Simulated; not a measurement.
Results of a calculation; reference values are marked as such.
Problem. All-electron atom: neutral tennessine in [Rn] 5f14 6d10 7s2 7p5 (a chosen configuration; the ground configuration is not known). Level of theory: Dirac Kohn-Sham, BLYP, spin-unpolarised, spherical densities, finite nucleus; open shells fill j = l - 1/2 first; Fermi nuclear charge, rms radius 6.13 fm (estimated from 0.836 A^(1/3) + 0.57 fm) (a radial shooting solver on a logarithmic mesh with Libxc functionals). Some entries of the table are withheld. Estimate them.

| orbital | occ. | eigenvalue (Ry) | <r^2> (bohr^2) |
|---|---|---|---|
| 1s1/2 | 2 | -15891.46 | 0.0001198 |
| 2s1/2 | 2 | -3303.277 | 0.001683 |
| 2p1/2 | 2 | -3236.681 | 0.001050 |
| 2p3/2 | 4 | -2205.554 | 0.002197 |
| 3s1/2 | 2 | -895.0095 | 0.01127 |
| 3p1/2 | 2 | (1) | 0.009705 |
| 3p3/2 | 4 | (2) | 0.01569 |
| 3d3/2 | 4 | -547.1448 | (3) |
| 3d5/2 | 6 | -506.8779 | (4) |
| 4s1/2 | 2 | -262.0413 | 0.05069 |
| 4p1/2 | 2 | -243.4347 | 0.04864 |
| 4p3/2 | 4 | -170.7665 | 0.07236 |
| 4d3/2 | 4 | -141.1016 | 0.06810 |
| 4d5/2 | 6 | -129.9995 | 0.07464 |
| 4f5/2 | 6 | -91.21389 | 0.06290 |
| 4f7/2 | 8 | -87.89996 | 0.06573 |
| 5s1/2 | 2 | -71.57789 | 0.1929 |
| 5p1/2 | 2 | -62.92776 | 0.1976 |
| 5p3/2 | 4 | -41.42168 | 0.2887 |
| 5d3/2 | 4 | -28.63962 | (5) |
| 5d5/2 | 6 | -25.70467 | (6) |
| 6s1/2 | 2 | -14.86058 | 0.7575 |
| 6p1/2 | 2 | -11.50479 | 0.8400 |
| 5f5/2 | 6 | -10.40210 | 0.4438 |
| 5f7/2 | 8 | -9.72971 | 0.4647 |
| 6p3/2 | 4 | -6.47888 | 1.306 |
| 6d3/2 | 4 | -2.44667 | 1.948 |
| 6d5/2 | 6 | -1.98851 | 2.223 |
| 7s1/2 | 2 | -1.71401 | 4.007 |
| 7p1/2 | 2 | -0.88031 | (7) |
| 7p3/2 | 3 | -0.32696 | (8) |

Solution. 
(1) 3p1/2 eigenvalue (Ry): -858.7732
(2) 3p3/2 eigenvalue (Ry): -607.4863
(3) 3d3/2 <r^2> (bohr^2): 0.01141
(4) 3d5/2 <r^2> (bohr^2): 0.01290
(5) 5d3/2 <r^2> (bohr^2): 0.3190
(6) 5d5/2 <r^2> (bohr^2): 0.3493
(7) 7p1/2 <r^2> (bohr^2): 5.600
(8) 7p3/2 <r^2> (bohr^2): 11.86

Timing: the calculation behind this took 0.18 s on one thread (processor not recorded).
